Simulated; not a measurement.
The same path of H2 + H4O4Zr (11 atoms, charge 0, multiplicity 1) was run twice with different band settings. Lost on the way: H10–H11. Made: Zr1–H10, O2–H11.

All numbers below come from RKS PBE-D4/def2-SVP.

Relaxed end points:

```xyz
11
Properties=species:S:1:pos:R:3
Zr -0.324 -0.400 -0.038
O -0.173 0.050 1.850
H -0.207 0.121 2.812
O 1.449 -0.590 -0.796
H 2.355 -0.627 -1.122
O -1.281 1.013 -0.955
H -1.723 1.738 -1.411
O -1.290 -2.068 -0.229
H -1.737 -2.896 -0.441
H 1.675 2.666 2.138
H 1.230 2.043 2.045
```

```xyz
11
Properties=species:S:1:pos:R:3
Zr -0.007 0.332 -0.021
O 0.867 -0.238 2.143
H 0.072 -0.800 2.317
O 1.720 -0.045 -0.813
H 2.472 -0.555 -1.142
O -1.158 0.988 -1.424
H -1.644 1.429 -2.132
O -1.142 -1.091 0.825
H -1.951 -1.514 0.493
H 0.051 1.936 1.000
H 0.694 0.609 2.605
```

Common settings: movable images 7; climbing image yes; optimiser quadratic models (default); start path through a guess of the saddle point; force threshold 0.05 eV/Å; iteration limit 60; end points relaxed.

| run | spring |
| --- | --- |
| 1 | 5.0 eV/Å² |
| 2 | 2.0 to 10.0 eV/Å², energy-weighted |

**Question.** What does each run give, and how far can it be trusted?

**Answer.** Run 1: converged after 30 iterations, highest image 1.066 eV above the first end. A vibrational analysis at the climbing image gives one clearly imaginary mode, 780i cm⁻¹: a first-order saddle point.
Run 2: converged after 49 iterations, highest image 1.066 eV above the first end. Another band between the same ends (7 images) ends at a top of the same energy, where a vibrational analysis finds 1 clearly imaginary mode.
The orbitals stay closed-shell, which can raise the energy where a bond breaks towards radicals; this wasn't checked here.

Wall time of the runs: PBE-D4/def2-SVP relaxation (2 runs, 11 atoms), 12 to 14 s each; PBE-D4/def2-SVP vibrational analysis, 33 s; PBE-D4/def2-SVP path search (2 runs, 11 atoms), 2.7 to 4.3 min each. They ran on 4 threads of Intel Xeon Platinum 8581C (Emerald Rapids). Launch command: `dft run input.yaml --threads 4 --pin off --max-ram 5120MiB --backend cpu --events-out ev --progress --plain --runs-dir out`. Each time covers all that its run computed. The hosts were shared with other jobs. The program was a development build.
